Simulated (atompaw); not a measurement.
## Ta (Z = 73) PAW (atompaw): all-electron and pseudo phase curves

tantalum (Ta), PAW, made with atompaw 4.2.0.5 (PBE, scalar-relativistic). Core [Kr] 4d10 4f14, reference 5s2 5p6 5d3 6s2 6p0. Waves: 5s (bound); 6s (bound); 5p (bound); 6p (bound, empty); 5d (bound); 5d channel at 0.55 Ry. Local part: ultrasoft scheme with l = 3 at -0.5 Ry, radius 2.00 bohr. Core correction: smooth core density matched at 1.45 bohr. Augmentation charge: sinc compensation charge, radius 2.10 bohr; PAW radius 2.50 bohr; waves and projectors: bloechl.

The phase is arctan(r·u′/u) with u = r·R(r), unwrapped; energies in Ry, scanned from -7 to 5 Ry. A pole is an energy at which the radial function vanishes at the test radius. The pseudo phase is shifted by a multiple of π to meet the all-electron one at the reference energy, and phase errors are pseudo minus all-electron; the curves can meet again beyond the range given. Levels narrower than the energy grid can be missing from the lists of poles.

Problem. For each channel, where are the poles, and over which energies does the pseudopotential scatter like the atom?

Solution.

| channel | radius (bohr) | reference energy (Ry) | poles, all-electron | poles, pseudo | unbroken range about the reference energy with phases within 0.05 rad | phase error 1 Ry above the reference energy (rad) |
| --- | --- | --- | --- | --- | --- | --- |
| s | 2.51 | -0.40 | -5.32, 2.98 | -5.32, 2.97 | the whole range | -0.000 |
| p | 2.51 | -0.10 | -2.73, 4.83 | -2.73, 4.91 | the whole range | +0.002 |
| d | 2.51 | -0.26 | 0.60 | 0.60 | the whole range | +0.000 |

Phases in the s channel:

```json
{"E (Ry)": "-7.00", "all-electron": "1.399", "pseudo": "1.399"}
{"E (Ry)": "-6.76", "all-electron": "1.393", "pseudo": "1.393"}
{"E (Ry)": "-6.52", "all-electron": "1.387", "pseudo": "1.387"}
{"E (Ry)": "-6.28", "all-electron": "1.379", "pseudo": "1.379"}
{"E (Ry)": "-6.04", "all-electron": "1.368", "pseudo": "1.368"}
{"E (Ry)": "-5.80", "all-electron": "1.349", "pseudo": "1.349"}
{"E (Ry)": "-5.56", "all-electron": "1.280", "pseudo": "1.281"}
{"E (Ry)": "-5.32", "all-electron": "-1.577", "pseudo": "-1.577"}
{"E (Ry)": "-5.08", "all-electron": "-1.718", "pseudo": "-1.718"}
{"E (Ry)": "-4.84", "all-electron": "-1.745", "pseudo": "-1.745"}
{"E (Ry)": "-4.60", "all-electron": "-1.760", "pseudo": "-1.760"}
{"E (Ry)": "-4.36", "all-electron": "-1.772", "pseudo": "-1.772"}
{"E (Ry)": "-4.12", "all-electron": "-1.783", "pseudo": "-1.783"}
{"E (Ry)": "-3.88", "all-electron": "-1.794", "pseudo": "-1.794"}
{"E (Ry)": "-3.64", "all-electron": "-1.805", "pseudo": "-1.805"}
{"E (Ry)": "-3.40", "all-electron": "-1.817", "pseudo": "-1.817"}
{"E (Ry)": "-3.16", "all-electron": "-1.831", "pseudo": "-1.831"}
{"E (Ry)": "-2.92", "all-electron": "-1.847", "pseudo": "-1.847"}
{"E (Ry)": "-2.68", "all-electron": "-1.865", "pseudo": "-1.865"}
{"E (Ry)": "-2.44", "all-electron": "-1.886", "pseudo": "-1.886"}
{"E (Ry)": "-2.20", "all-electron": "-1.911", "pseudo": "-1.911"}
{"E (Ry)": "-1.96", "all-electron": "-1.942", "pseudo": "-1.942"}
{"E (Ry)": "-1.72", "all-electron": "-1.981", "pseudo": "-1.981"}
{"E (Ry)": "-1.48", "all-electron": "-2.031", "pseudo": "-2.031"}
{"E (Ry)": "-1.24", "all-electron": "-2.099", "pseudo": "-2.099"}
{"E (Ry)": "-1.00", "all-electron": "-2.195", "pseudo": "-2.195"}
{"E (Ry)": "-0.76", "all-electron": "-2.338", "pseudo": "-2.338"}
{"E (Ry)": "-0.52", "all-electron": "-2.563", "pseudo": "-2.564"}
{"E (Ry)": "-0.28", "all-electron": "-2.915", "pseudo": "-2.915"}
{"E (Ry)": "-0.04", "all-electron": "-3.377", "pseudo": "-3.377"}
{"E (Ry)": "0.20", "all-electron": "-3.797", "pseudo": "-3.797"}
{"E (Ry)": "0.44", "all-electron": "-4.083", "pseudo": "-4.083"}
{"E (Ry)": "0.68", "all-electron": "-4.264", "pseudo": "-4.264"}
{"E (Ry)": "0.92", "all-electron": "-4.382", "pseudo": "-4.382"}
{"E (Ry)": "1.16", "all-electron": "-4.464", "pseudo": "-4.464"}
{"E (Ry)": "1.40", "all-electron": "-4.523", "pseudo": "-4.524"}
{"E (Ry)": "1.64", "all-electron": "-4.569", "pseudo": "-4.569"}
{"E (Ry)": "1.88", "all-electron": "-4.605", "pseudo": "-4.606"}
{"E (Ry)": "2.12", "all-electron": "-4.635", "pseudo": "-4.636"}
{"E (Ry)": "2.36", "all-electron": "-4.660", "pseudo": "-4.661"}
{"E (Ry)": "2.60", "all-electron": "-4.682", "pseudo": "-4.683"}
{"E (Ry)": "2.84", "all-electron": "-4.702", "pseudo": "-4.703"}
{"E (Ry)": "3.08", "all-electron": "-4.719", "pseudo": "-4.721"}
{"E (Ry)": "3.32", "all-electron": "-4.736", "pseudo": "-4.737"}
{"E (Ry)": "3.56", "all-electron": "-4.751", "pseudo": "-4.753"}
{"E (Ry)": "3.80", "all-electron": "-4.766", "pseudo": "-4.769"}
{"E (Ry)": "4.04", "all-electron": "-4.781", "pseudo": "-4.784"}
{"E (Ry)": "4.28", "all-electron": "-4.796", "pseudo": "-4.800"}
{"E (Ry)": "4.52", "all-electron": "-4.812", "pseudo": "-4.816"}
{"E (Ry)": "4.76", "all-electron": "-4.828", "pseudo": "-4.833"}
{"E (Ry)": "5.00", "all-electron": "-4.846", "pseudo": "-4.852"}
```

The atompaw run behind this took 19 s of wall time on one thread (processor not recorded).
